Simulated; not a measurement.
The numbers below are computed, except where a source is named.
Mc40+, 75 electrons, occupied as [Xe] 4f14 5d5 6s2 (not the ground configuration).

Level of theory: scalar-relativistic Kohn-Sham, PBE, spin-unpolarised, spherical densities, finite nucleus; Fermi nuclear charge, rms radius 6.1 fm (estimated from 0.836 A^(1/3) + 0.57 fm) (a radial shooting solver on a logarithmic mesh with Libxc functionals).

Energy parts (hartree):
total: -49620.3587
kinetic: 67635.1926
electron-nucleus: -130039.5415
Hartree: 13441.6176
exchange-correlation: -657.6273

Orbitals (lengths in bohr, moments of r in powers of bohr):
1s: occ. 2; eigenvalue (hartree) -7652.821; <r^2> 0.0001275
2s: occ. 2; eigenvalue (hartree) -1620.190; <r^2> 0.001846
2p: occ. 6; eigenvalue (hartree) -1205.832; <r^2> 0.001988
3s: occ. 2; eigenvalue (hartree) -474.2066; <r^2> 0.01207
3p: occ. 6; eigenvalue (hartree) -363.9649; <r^2> 0.01486
3d: occ. 10; eigenvalue (hartree) -301.0167; <r^2> 0.01276
4s: occ. 2; eigenvalue (hartree) -171.8060; <r^2> 0.05332
4p: occ. 6; eigenvalue (hartree) -135.8147; <r^2> 0.06842
4d: occ. 10; eigenvalue (hartree) -111.7400; <r^2> 0.07318
4f: occ. 14; eigenvalue (hartree) -90.24725; <r^2> 0.06443
5s: occ. 2; eigenvalue (hartree) -78.67076; <r^2> 0.1896
5p: occ. 6; eigenvalue (hartree) -65.48784; <r^2> 0.2434
5d: occ. 5; eigenvalue (hartree) -55.66868; <r^2> 0.2816
5f: occ. 0; eigenvalue (hartree) -46.68676; <r^2> 0.3072
6s: occ. 2; eigenvalue (hartree) -44.68860; <r^2> 0.5347
6p: occ. 0; eigenvalue (hartree) -38.77413; <r^2> 0.6675
7s: occ. 0; eigenvalue (hartree) -29.02983; <r^2> 1.227

The highest occupied level is 6s at -1216.0 eV. The configuration is held as typed, so some empty levels lie below it. The density falls to 0.001 e/bohr^3 at r = 1.39 bohr. Summed over all electrons, <r^2> = 6.725 bohr^2, which gives a Langevin (diamagnetic) susceptibility term of -5.33 x 10^-6 cm^3/mol. The electron density at the nucleus is 5.391e+07 e/bohr^3 (large components only).

Timing: the calculation behind this took 0.16 s on one thread (processor not recorded).
